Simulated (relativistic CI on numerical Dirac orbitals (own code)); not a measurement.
Method of calculation: Dirac-Coulomb-Breit CI, KLI orbitals optimised for each configuration, model QED, unscaled Slater integrals (own radial code, finite nucleus).

The strongest absorption lines from the ground level of an ion, among the configurations computed and to levels below about 312 eV (vacuum wavelength in Å, gf): 39.720 (0.071), 39.760 (0.04), 39.864 (0.55), 39.911 (0.19), 40.111 (0.18), 40.134 (0.21), 40.489 (0.029), 40.987 (0.033).

(1) Which ion is it?
A. Rn³⁷⁺
B. Ac³⁸⁺
C. Ac⁴²⁺
D. Ac⁴⁰⁺

Answers

(1) D. Ac⁴⁰⁺ has 49 electrons and the ground level 4s²4p⁶4d¹⁰4f³ ⁴I°9/2; the strongest line goes to 4s²4p⁶4d⁹4f⁴ ⁴I9/2. The pattern of lines fixes the number of electrons, and along that sequence the line energies rise steadily with the charge (about as its square where n changes within one kind of shell, about linearly where n is kept but much faster in heavy ions where fine structure, which grows about as Z⁴, sets the gap, and irregularly where shells cross), which fixes Z. Configurations outside the model, such as inner-shell arrays, can give stronger lines. At this charge energies of transitions that change n are usually good to better than 1 %, and those within a shell (Δn = 0) to a few per cent. Terms inside the open d or f shell come out 10 to 20 % too wide with unscaled integrals.

LS names give the leading component of a level, which can be under half, so a name can repeat, a term be missing and a line seem to break the LS rules.

Time and hardware: the run behind this took 2.5 s of wall time on one thread (processor not recorded).
